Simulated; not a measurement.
Species: Gd3+. Configuration: [Xe] 4f6 6s1 (not the ground configuration). All-electron calculation, Dirac Kohn-Sham, LDA (Slater exchange, Perdew-Zunger correlation), spin-unpolarised, spherical densities, finite nucleus; open shells fill j = l - 1/2 first; Fermi nuclear charge, rms radius 5.1569 fm. Program: a radial shooting solver on a logarithmic mesh with Libxc functionals.

Unscreened Slater integrals over Kohn-Sham orbitals (hartree). Large and small components are both included. Empty in this configuration: 4f7/2.

\begin{tabular}{lr}
integral & value \\ \hline
F0(6s1/2,6s1/2) & 0.30113 \\
F0(6s1/2,4f5/2) & 0.39092 \\
G3(6s1/2,4f5/2) & 0.017362 \\
F0(6s1/2,5p3/2) & 0.36460 \\
G1(6s1/2,5p3/2) & 0.035449 \\
F0(6s1/2,5p1/2) & 0.36759 \\
G1(6s1/2,5p1/2) & 0.031039 \\
F0(6s1/2,4f7/2) & 0.39060 \\
G3(6s1/2,4f7/2) & 0.017585 \\
F0(4f5/2,4f5/2) & 1.1541 \\
F2(4f5/2,4f5/2) & 0.55043 \\
F4(4f5/2,4f5/2) & 0.34566 \\
F0(4f5/2,5p3/2) & 0.71869 \\
F2(4f5/2,5p3/2) & 0.24511 \\
G2(4f5/2,5p3/2) & 0.11929 \\
G4(4f5/2,5p3/2) & 0.094347 \\
F0(4f5/2,5p1/2) & 0.75162 \\
G2(4f5/2,5p1/2) & 0.13855 \\
F0(4f5/2,4f7/2) & 1.1481 \\
F2(4f5/2,4f7/2) & 0.54742 \\
F4(4f5/2,4f7/2) & 0.34374 \\
G2(4f5/2,4f7/2) & 0.54618 \\
G4(4f5/2,4f7/2) & 0.34299 \\
G6(4f5/2,4f7/2) & 0.24684 \\
F0(5p3/2,5p3/2) & 0.59635 \\
F2(5p3/2,5p3/2) & 0.32251 \\
F0(5p3/2,5p1/2) & 0.61219 \\
G2(5p3/2,5p1/2) & 0.32765 \\
F0(5p3/2,4f7/2) & 0.71729 \\
F2(5p3/2,4f7/2) & 0.24671 \\
G2(5p3/2,4f7/2) & 0.12165 \\
G4(5p3/2,4f7/2) & 0.095922 \\
F0(5p1/2,5p1/2) & 0.62987 \\
F0(5p1/2,4f7/2) & 0.75003 \\
G4(5p1/2,4f7/2) & 0.10968 \\
F0(4f7/2,4f7/2) & 1.1422 \\
F2(4f7/2,4f7/2) & 0.54450 \\
F4(4f7/2,4f7/2) & 0.34187 \\
F6(4f7/2,4f7/2) & 0.24601 \\
\end{tabular}

The calculation behind this took 0.14 s (wall time) on one thread (processor not recorded).
